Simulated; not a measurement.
Consider the substitution at a C–Zn bond: `[F][Zn][CH2][SiH3]` + `FCS` → `FCSC[SiH3]` + `[F][ZnH]`.

Gas-phase electronic energies from the program, PBE0-D4/def2-TZVP geometries. CCSD(T)/CBS adds triple-zeta CCSD(T) − MP2 to the extrapolated MP2 energy (def2 sets, frozen cores). DFT in def2-TZVPP. Scalar relativity is left out up to krypton. One conformer a species, not always the lowest.

Question: Is it downhill or uphill in electronic energy at CCSD(T)/CBS, and by how much? (Estimate.)

Answer: The calculation gave: Uphill: ΔE = +0.47 eV.

Question: What do these levels give: r2SCAN-D4, ωB97X-V, ωB97M-V, B2PLYP, PBE, HF/def2-TZVPP, CCSD/def2-TZVPP, HF/def2-QZVPP, SCS-MP2/def2-QZVPP, HF/CBS(def2), MP2/CBS(def2), CCSD/CBS(def2)? (An estimate is asked.)

Answer: Computed: r2SCAN-D4 0.43, ωB97X-V 0.40, ωB97M-V 0.41, B2PLYP 0.48, PBE 0.45, HF/def2-TZVPP 0.45, CCSD/def2-TZVPP 0.48, HF/def2-QZVPP 0.46, SCS-MP2/def2-QZVPP 0.48, HF/CBS(def2) 0.46, MP2/CBS(def2) 0.50, CCSD/CBS(def2) 0.48 eV.

Largest T1 diagnostic among the species: 0.018.

The D4 term adds −0.09 eV with B3LYP and −0.05 eV with PBE0; it sums over pairs of atoms, weighted by their polarisabilities, and B3LYP, whose exchange is more repulsive, gets the larger term.

B3LYP here is the variant with VWN-RPA as its local correlation; programs differ in this.

Wall-clock times of runs on species here (3 to 12 atoms): PBE0-D4/def2-TZVPP single point (4 runs), 0.81 to 4 s each; CCSD(T)/def2-TZVPP single point (2 runs), 14 s to 4.3 min each. They ran on 2 to 4 threads of various AMD EPYC and Arm Neoverse processors. The hosts were shared with other jobs. The program was a development build.
